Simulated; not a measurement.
Values are calculated unless marked as measured or tabulated.
Th3+, configuration [Rn] 6d1 (not the ground configuration). Code: a radial shooting solver on a logarithmic mesh with Libxc functionals. Model: scalar-relativistic Kohn-Sham, BLYP, spin-polarised, spherical densities, finite nucleus; open shells are filled with parallel spins first (spin-orbit coupling, left out, can overturn this in heavy ions); Fermi nuclear charge, rms radius 5.7848 fm.

Radial electron density D(r) = 4 pi r^2 rho(r):

```
   r/bohr * D(r) (the largest magnitude, 175, reaches the edge; | marks zero)
0.0008766 |    *
  0.00102 |     *
 0.001188 |       *
 0.001394 |         *
 0.001623 |          *
 0.001889 |             *
   0.0022 |               *
 0.002561 |                  *
 0.002981 |                     *
  0.00347 |                         *
  0.00404 |                            *
 0.004703 |                                *
 0.005475 |                                   *
 0.006425 |                                     *
  0.00748 |                                       *
 0.008708 |                                        *
  0.01014 |                                       *
   0.0118 |                                      *
  0.01374 |                                     *
  0.01599 |                                   *
  0.01862 |                                   *
  0.02168 |                                    *
  0.02524 |                                        *
  0.02938 |                                             *
  0.03448 |                                                  *
  0.04014 |                                                      *
  0.04672 |                                                      *
  0.05439 |                                                   *
  0.06332 |                                              *
  0.07372 |                                           *
  0.08582 |                                            *
  0.09991 |                                                *
   0.1163 |                                                    *
   0.1354 |                                                  *
   0.1589 |                                           *
    0.185 |                                  *
   0.2153 |                               *
   0.2507 |                                 *
   0.2919 |                                     *
   0.3398 |                                   *
   0.3955 |                           *
   0.4605 |                   *
   0.5361 |             *
   0.6241 |           *
   0.7265 |          *
   0.8526 |        *
   0.9925 |     *
    1.155 |   *
    1.345 |  *
    1.566 |  *
    1.823 | *
    2.122 |*
    2.471 |*
    2.876 *
    3.348 *
    3.929 *
    4.574 *
    5.325 *
      6.2 *
    7.217 *
```

D(r) has 4 maxima, at r = 0.00899, 0.0438, 0.122, 0.304 bohr, and minima at 0.0179, 0.0773, 0.215 bohr, inside which lie 1.85, 10.89, 30.02 electrons.

Timing: the calculation behind this needed 0.41 s (wall time) on one thread (processor not recorded).
